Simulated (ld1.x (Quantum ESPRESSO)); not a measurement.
## At (Z = 85), TM: configuration errors across variants

At, norm-conserving Troullier–Martins (Kleinman–Bylander form), made with ld1.x (Quantum ESPRESSO) 7.5 (LDA (PZ), scalar-relativistic). Core [Xe] 4f14, reference 5d10 6s2 6p2 (charge +3). Waves: 6s (bound): rc 1.35 bohr; 6p (bound): rc 2.05 bohr; 5d (bound): rc 1.45 bohr. Local part: all-electron potential smoothed inside 1.75 bohr (lloc = -1). Core correction: none.

All-electron excitation energies from the reference (eV): (1) 5d10 6s2 6p5 -57.609; (2) 5d10 6s2 6p4 -46.917; (3) 5d10 6s2 6p3 -27.955; (4) 5d9 6s2 6p6 -22.909; (5) 5d10 6s1 6p6 -44.627; (6) 5d10 6s2 6p5.3 -59.339; (7) 5d10 6s2 6p4.5 -53.244; (8) 5d10 6s2 6p2 spin -0.695; (9) 5d10 6s2 6p5 spin -57.719.

Spin tests fill each open shell by Hund’s rule, majority spin first.

3 further variants failed, have other tests or another functional or relativity, and are left out.

A true bound ghost makes a file unfit for plane-wave use even where its test errors are small: the radial tests pick states by their node count and pass the ghost by.

Errors AE − PS in meV (a dash: test not solved or not reliable):

```csv
change,(1),(2),(3),(4),(5),(6),(7),(8),(9),bound ghosts
base,+125,+74,+28,-427,+78,+139,+100,+23,+129,s
wave 6p (bound): rc 2.05 bohr becomes 6p (bound): rc 2.28 bohr,+124,+73,+28,-427,+78,+138,+99,+23,+129,s
core correction a·sin(br)/r model core inside 1.62 bohr,+116,+68,+26,-452,+66,+129,+92,+12,+119,s
local potential all-electron potential smoothed inside 2.32 bohr (lloc = -1),+92,+58,+24,-340,+46,+101,+76,+25,+96,none
wave 6s (bound): rc 1.35 bohr becomes 6s (bound): rc 1.30 bohr,+121,+71,+27,-450,+74,+135,+97,+22,+126,s
"all radii scaled by about 1.14 (s 1.54, p 2.34, d 1.66 bohr); local potential all-electron potential smoothed inside 2.00 bohr (lloc = -1)",+125,+77,+30,-246,+71,+137,+101,+26,+128,s
local potential the s channel,+71,+48,+22,-339,+29,+76,+60,+25,+74,none
```

(1) Give the same row for: wave 5d (bound): rc 1.45 bohr becomes 5d (bound): rc 2.24 bohr.

Answers

(1) +124, +73, +28, -307, +80, +138, +99, +20, +129; bound ghosts: s.

Run times: 8 timed runs behind this took 2.2 to 3.5 s of wall time each (median 2.3 s), on one thread (processor not recorded).
